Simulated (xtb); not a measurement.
F$_{6}$Re, doublet, at a GFN2-xTB geometry (such geometries of metal compounds can be far from the true shape) (the multiplicity is a formal guess).

xtb was given this input:
```
$ xtb mol.xyz --gfn 1 --chrg 0 --uhf 1 --json

# file mol.xyz
7

Re     0.00000000    -0.00000000     0.00000000
F      1.10905314    -0.46150799    -1.35505160
F     -1.10905314     0.46150799     1.35505160
F     -1.11122240     0.75995228    -1.16831620
F     -0.88020309    -1.57166272    -0.18512734
F      0.88020309     1.57166272     0.18512734
F      1.11122240    -0.75995228     1.16831620
```

Problem. Predict the dipole moment from GFN1-xTB (xtb).

Solution. 0.00 D

Problem. Give the total energy at the level GFN1-xTB.

Solution. -33.1080 Eh
